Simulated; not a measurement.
Coupled-cluster diagnostics for [GeCl3]- (GeCl₃⁻).

Geometry of the singlet (PBE0-D4/def2-SVPD):

```xyz
4

Ge   -0.3374    0.1631   -0.7800
Cl   -0.9304    1.4924    1.0342
Cl    1.9674    0.2480   -0.4794
Cl   -0.6997   -1.9034    0.2253
```

Correlated methods freeze 24 core orbitals; core or outer-core shells of Ge are correlated, in sets that lack core-valence functions.

Problem. Estimate the CCSD(T) correlation energy, the shares of MP2 and (T), T1 and the reference's ⟨S²⟩ for: charge -1, singlet, own geometry in def2-TZVPPD; and the rough time on 4 threads of Intel Xeon on a shared host.

Solution. 
```csv
state,basis,correlation (eV),MP2 share (%),(T) share (%),T1,⟨S²⟩ (pure),wall time
"charge -1, singlet, own geometry",def2-TZVPPD,-24.488,91.1,4.4,0.011,0.00 (0.00),99 s
```
Customary marks for T1 are 0.02 (closed shells), 0.045 (open shells) and about 0.05 (3d metals). T1 stays under 0.02 throughout.
